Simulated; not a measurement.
Bk74+, configuration [Ar] 3d5. All-electron calculation, Dirac Kohn-Sham, BLYP, spin-unpolarised, spherical densities, finite nucleus; open shells fill j = l - 1/2 first; Fermi nuclear charge, rms radius 5.82 fm (estimated from 0.836 A^(1/3) + 0.57 fm). Program: a radial shooting solver on a logarithmic mesh with Libxc functionals.

Normalised radial functions P(r) = r R(r) (large component), r in bohr:

r	2p1/2
0.0005172	0.1468
0.0007122	0.1934
0.0009887	0.2570
0.001362	0.3413
0.00189	0.4608
0.002603	0.6241
0.003585	0.8532
0.004976	1.1827
0.006853	1.6246
0.009437	2.2051
0.0131	2.9312
0.01804	3.6837
0.02504	4.2988
0.03449	4.4531
0.0475	3.9181
0.06593	2.7096
0.0908	1.3715
0.125	0.4486
0.1736	0.0765
0.239	0.0059
0.3318	0.0001
0.457	0.0000

2p1/2: eigenvalue -30085 eV, 0 radial nodes, <r> = 0.0416 bohr, 90 % of the charge inside 0.0708 bohr.

Timing: the run behind this took 0.07 s of wall time on one thread (processor not recorded).
